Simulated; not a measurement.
The numbers below are computed, except where a source is named.
Am3+, 92 electrons, occupied as [Xe] 4f14 5d10 5f6 6p6 6d2 (not the ground configuration).

Level of theory: Dirac Kohn-Sham, PBE, spin-unpolarised, spherical densities, point nucleus; open shells fill j = l - 1/2 first (a radial shooting solver on a logarithmic mesh with Libxc functionals).

Energy parts (hartree):
total: -30515.5228
kinetic: 38171.1904
electron-nucleus: -79390.6501
Hartree: 11211.1967
exchange-correlation: -507.2598

Orbitals (lengths in bohr, moments of r in powers of bohr; <r^-3> diverges for s and p1/2; r(max) is where P^2 peaks):
| orbital | occ. | eigenvalue (hartree) | <r^-3> | r(max) | <r^2> |
|---|---|---|---|---|---|
| 1s1/2 | 2 | -4607.379 | - | 0.007638 | 0.0002382 |
| 2s1/2 | 2 | -872.0461 | - | 0.04615 | 0.003492 |
| 2p1/2 | 2 | -841.4546 | - | 0.03265 | 0.002391 |
| 2p3/2 | 4 | -676.1141 | 39730 | 0.04199 | 0.003553 |
| 3s1/2 | 2 | -223.3184 | - | 0.1305 | 0.02262 |
| 3p1/2 | 2 | -209.4758 | - | 0.1206 | 0.02027 |
| 3p3/2 | 4 | -171.0524 | 9994 | 0.1391 | 0.02636 |
| 3d3/2 | 4 | -149.5431 | 1784 | 0.1067 | 0.01969 |
| 3d5/2 | 6 | -141.8993 | 1347 | 0.1115 | 0.02130 |
| 4s1/2 | 2 | -58.90085 | - | 0.2900 | 0.1042 |
| 4p1/2 | 2 | -52.61661 | - | 0.2858 | 0.1036 |
| 4p3/2 | 4 | -42.43618 | 2685 | 0.3212 | 0.1303 |
| 4d3/2 | 4 | -32.55733 | 452.9 | 0.3084 | 0.1286 |
| 4d5/2 | 6 | -30.70708 | 332.3 | 0.3185 | 0.1370 |
| 4f5/2 | 6 | -17.70525 | 83.70 | 0.2688 | 0.1282 |
| 4f7/2 | 8 | -17.20982 | 78.00 | 0.2732 | 0.1322 |
| 5s1/2 | 2 | -14.22553 | - | 0.5976 | 0.4387 |
| 5p1/2 | 2 | -11.73034 | - | 0.6131 | 0.4733 |
| 5p3/2 | 4 | -9.22608 | 657.8 | 0.6853 | 0.5951 |
| 5d3/2 | 4 | -5.58753 | 93.48 | 0.7340 | 0.7369 |
| 5d5/2 | 6 | -5.21264 | 67.58 | 0.7571 | 0.7873 |
| 6s1/2 | 0 | -3.05024 | - | 1.253 | 2.042 |
| 6p1/2 | 2 | -2.29298 | - | 1.356 | 2.489 |
| 6p3/2 | 4 | -1.84652 | 113.6 | 1.540 | 3.235 |
| 5f5/2 | 6 | -1.33180 | 8.905 | 0.9304 | 1.666 |
| 5f7/2 | 0 | -1.28159 | 8.128 | 0.9475 | 1.744 |
| 6d3/2 | 2 | -0.96757 | 10.43 | 1.952 | 5.786 |
| 6d5/2 | 0 | -0.92626 | 7.445 | 2.025 | 6.218 |
| 7p1/2 | 0 | -0.71157 | - | 3.219 | 13.39 |
| 7p3/2 | 0 | -0.62996 | 21.75 | 3.619 | 16.48 |

The highest occupied level is 6d3/2 at -26.329 eV. The configuration is held as typed, so some empty levels lie below it. The density falls to 0.001 e/bohr^3 at r = 3.83 bohr. Summed over all electrons, <r^2> = 55.89 bohr^2, which gives a Langevin (diamagnetic) susceptibility term of -44.3 x 10^-6 cm^3/mol.

The run behind this took 0.37 s of wall time on one thread (processor not recorded).
